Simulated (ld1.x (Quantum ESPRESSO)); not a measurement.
How hard is this fermium (Fm) TM potential?

ld1.x (Quantum ESPRESSO) 7.5 input, shortened:

```
&input
   title='Fm', zed=100., rel=1, dft='PBE', iswitch=3,
   config='[Rn] 5f11 6d1 7s1 7p0'
 /
 &inputp
   pseudotype=2, tm=.true., lloc=-2, rcloc=2.75,
   nlcc=.false.
 /
3
6S  1  0   2.00   0.00  1.90  1.90  0.0
6P  2  1   6.00   0.00  1.80  1.80  0.0
6D  3  2   1.00   0.00  3.10  3.10  0.0
 &test
   configts(1)='6s2 6p6 6d1 7s1 7p0'
 /
```

Occupied shells without a wave of their own: 7s. They enter only through the test configuration that unscreens the potential.

The pseudo-atom Hamiltonian at the reference potential is diagonalised in spherical Bessel functions j_l(qr) that vanish at 20 bohr, with q² up to the cutoff. All-electron valence levels (Ry): 6s -5.2205, 7s -0.7706, 6p -2.5644, 7p -0.4116, 6d -0.5576.

Q: How do the lowest levels (Ry) of each channel move with the cutoff, and are there ghosts?

A:

```
cutoff (Ry)     s #1     s #2     s #3     p #1     p #2     p #3     d #1     f #1    f #2  Σ f·Δε (mRy)
          8  -5.0276  -0.7122  -0.2142  -2.4463  -0.3940  -0.1269  -0.5256  -0.0748  0.0180        1131.7
         12  -5.0815  -0.7133  -0.2144  -2.4903  -0.3989  -0.1284  -0.5543  -0.0748  0.0180         730.5
         15  -5.1301  -0.7150  -0.2147  -2.4961  -0.3992  -0.1284  -0.5570  -0.0748  0.0180         594.1
         21  -5.2043  -0.7174  -0.2152  -2.5278  -0.4009  -0.1289  -0.5576  -0.0748  0.0180         251.9
         30  -5.2112  -0.7176  -0.2153  -2.5596  -0.4024  -0.1293  -0.5576  -0.0748  0.0180          47.6
         40  -5.2164  -0.7177  -0.2153  -2.5616  -0.4025  -0.1293  -0.5576  -0.0748  0.0180          24.9
         45  -5.2184  -0.7178  -0.2153  -2.5621  -0.4025  -0.1293  -0.5576  -0.0748  0.0180          18.1
         55  -5.2202  -0.7178  -0.2153  -2.5634  -0.4026  -0.1293  -0.5576  -0.0748  0.0180           6.4
         70  -5.2203  -0.7178  -0.2153  -2.5643  -0.4026  -0.1293  -0.5576  -0.0748  0.0180           1.1
         80  -5.2204  -0.7178  -0.2153  -2.5643  -0.4026  -0.1293  -0.5576  -0.0748  0.0180           0.7
        100  -5.2205  -0.7178  -0.2153  -2.5644  -0.4026  -0.1293  -0.5576  -0.0748  0.0180           0.1
        400  -5.2205  -0.7178  -0.2153  -2.5644  -0.4026  -0.1293  -0.5576  -0.0748  0.0180           0.0
```

Result: no extra level below or beside the all-electron valence levels (s, p, d, f tested); 10 mRy is reached at 55 Ry and 1 mRy at 80 Ry.

The potential misses its own reference levels by up to 0.7 eV. Its largest configuration-test error is +1113 meV.

Time and hardware: the run behind this took 3.7 s (wall time) on one thread (processor not recorded).
